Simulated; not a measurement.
The numbers below are computed, except where a source is named.
Isoelectronic series with 13 electrons, each ion in its NIST ground configuration. Code: a radial shooting solver on a logarithmic mesh with Libxc functionals. Model: Dirac Kohn-Sham, PBE, spin-unpolarised, spherical densities, finite nucleus; open shells fill j = l - 1/2 first; Fermi nuclear charge, rms radius of each element as measured or else 0.836 A^(1/3) + 0.57 fm. Total energies (hartree) and orbital eigenvalues (hartree):

ion    configuration  E (hartree)      3p1/2      3s1/2      2p3/2      2p1/2
No89+   [Ne] 3s2 3p1  -24991.1374  -555.7747  -565.7704  -1129.050  -1373.267
Rf91+   [Ne] 3s2 3p1  -26225.7508  -585.5291  -595.7883  -1178.904  -1449.599
Sg93+   [Ne] 3s2 3p1  -27512.0311  -616.6129  -627.1170  -1229.915  -1529.839
Hs95+   [Ne] 3s2 3p1  -28853.0816  -649.1187  -659.8332  -1282.089  -1614.314
Ds97+   [Ne] 3s2 3p1  -30250.2980  -683.1431  -693.9770  -1335.437  -1703.371

Timing: 5 timed runs behind this took 0.06 s of wall time each, on one thread (processor not recorded).
